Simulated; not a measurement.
Highest harmonic wavenumber: PBE against PBE0 for 12 heavy main-group (beyond krypton) species (cm⁻¹; each level at its own relaxed geometries; where no basis is named, def2-TZVP with def2 ECPs; DFT functionals carry a dispersion term only where D3 is named).

```csv
species,quantity,PBE
"SbCl3, singlet",highest mode,360
"SbF3, singlet",highest mode,621
"BI3, singlet",highest mode,692
"InI3, singlet",highest mode,217
"InF3, singlet",highest mode,597
"SnBr2, singlet",highest mode,234
"SnI2, singlet",highest mode,184
"AlI3, singlet",highest mode,416
"tetraantimony, singlet",highest mode,233
"InCl3, singlet",highest mode,377
"[I3Si]+, singlet",highest mode,482
"SiI4, singlet",highest mode,390
```

Q: In which direction, and by how much, should these PBE values differ from PBE0?

A: Over these rows PBE lies above PBE0 in 0 and below it in 12. Mean signed difference -22.6 cm⁻¹ (median -20.9), mean absolute 22.6 cm⁻¹. Range: -46 (SbF3, singlet) to -10 (SnI2, singlet); nearest: SnI2, singlet.

| species | quantity | PBE | PBE0 | PBE − PBE0 |
|---|---|---|---|---|
| SbF3, singlet | highest mode | 621 | 668 | -46 |
| InF3, singlet | highest mode | 597 | 637 | -40 |
| BI3, singlet | highest mode | 692 | 724 | -32 |
| [I3Si]+, singlet | highest mode | 482 | 505 | -23 |
| SbCl3, singlet | highest mode | 360 | 383 | -22 |
| InCl3, singlet | highest mode | 377 | 397 | -21 |
| SiI4, singlet | highest mode | 390 | 412 | -21 |
| AlI3, singlet | highest mode | 416 | 432 | -16 |
| tetraantimony, singlet | highest mode | 233 | 248 | -15 |
| InI3, singlet | highest mode | 217 | 230 | -13 |
| SnBr2, singlet | highest mode | 234 | 246 | -12 |
| SnI2, singlet | highest mode | 184 | 194 | -10 |

Modes are matched by rank, not by symmetry. PBE0 is itself an approximate functional, so these are differences between two approximations. How the rows were picked: each rests on the lowest structure that PBE0 found for a species, here main-group singlets alone with hydrogen on one element at most, and only if it has the bonds drawn (isomer and cluster sets apart). 17 such values of this class stand on points that pass the checks (modes over 15 cm⁻¹, clear bonding, no singlet with degenerate open orbitals and, where defined, T1 under 0.022 for singlets or 0.03 for open shells and <S²> within 0.1 of the pure value); species with a large T1 in CCSD(T) are not taken. For 17 of them PBE reaches like points (same bonds, angles within 12°, torsions within 30°, angle sums at three-coordinate atoms within 8°) that pass too. These 12, one a species, are a random draw from those not tabulated elsewhere. Differences are taken before rounding.

SnI2, singlet, [I3Si]+, singlet: Spin–orbit coupling is left out, which matters for heavy atoms.
